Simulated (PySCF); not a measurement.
## Two-component Hartree-Fock for Th⁶²⁺ (thorium, charge +62)

Start: [Ar] 3d10. Calculated with PySCF 2.14 in an uncontracted even-tempered set (17 s from 7 bohr⁻², ratio 2.6; 15 p from 9.1 bohr⁻², ratio 2.6; 10 d from 9.1 bohr⁻², ratio 2.6; 5 f from 9.3 bohr⁻², ratio 2.8): generalised Hartree-Fock with the X2C-1e Hamiltonian and a Gaussian nucleus; spin-orbit coupling (SO) screened by Boettger's factors.

| spinor shell | electrons | ε, screened SO (eV) | weight of nominal j (screened SO) | rms radius, screened SO (bohr) |
| --- | --- | --- | --- | --- |
| 1s1/2 | 2 | -114173.9 | 1.000 | 0.0158 |
| 2s1/2 | 2 | -24419.8 | 1.000 | 0.0638 |
| 2p1/2 | 2 | -23668.6 | 1.000 | 0.0535 |
| 2p3/2 | 4 | -20212.9 | 1.000 | 0.0627 |
| 3s1/2 | 2 | -8825.8 | 1.000 | 0.160 |
| 3p1/2 | 2 | -8496.2 | 1.000 | 0.151 |
| 3p3/2 | 4 | -7655.3 | 1.000 | 0.168 |
| 3d3/2 | 4 | -7155.3 | 1.000 | 0.145 |
| 3d5/2 | 6 | -6980.8 | 1.000 | 0.150 |

```tsv
quantity	screened SO
E (hartree)	-23152.44260
M_J	0
⟨J²⟩	0.000
⟨L²⟩	0.151
⟨S²⟩	0.151
```

Breit and QED terms are absent; they matter most for the inner s and p1/2 levels.

Densities and radii are taken from the X2C orbitals without a picture-change correction, which distorts them close to the nucleus.

Timing: the PySCF run behind this took 11 s of wall time on one thread of Arm Neoverse V2. The host was shared with other jobs, which can slow a run. Work shared with other runs, such as the integrals, isn't counted.
